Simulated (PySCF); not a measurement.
## Ionisation energy of Sg⁷⁵⁺ by level of theory

Sg⁷⁵⁺ [Ar] 3d10 4s2 4p1 [4p1/2^1, M_J = 1/2] → Sg⁷⁶⁺ [Ar] 3d10 4s2, as a difference of total energies. All numbers are calculated (PySCF 2.14, the two-component X2C-1e Hamiltonian, in an even-tempered Gaussian basis (15 s from 16 bohr⁻², ratio 2.8; 14 p from 21 bohr⁻², ratio 2.8; 8 d from 38 bohr⁻², ratio 2.8; 4 f from 84 bohr⁻², ratio 3)). Correlated levels: [Ne] frozen; the 60 highest virtual spinors dropped. "Screened" scales the spin-orbit matrix elements by Boettger's factors to mimic the two-electron term; Breit and QED terms are absent.

```csv
method,ionisation energy (eV)
GHF (spin-free),6031.1
GMP2 (spin-free),6031.9
GHF (screened spin-orbit),6548.8
GMP2 (screened spin-orbit),6549.3
```

Breit and QED terms and the two-electron picture change are absent.

The spin-free rows lack the spin-orbit shift.

For comparison: 6570 ± 100 eV (theoretical estimate listed by NIST; NIST Atomic Spectra Database, ionization energies).
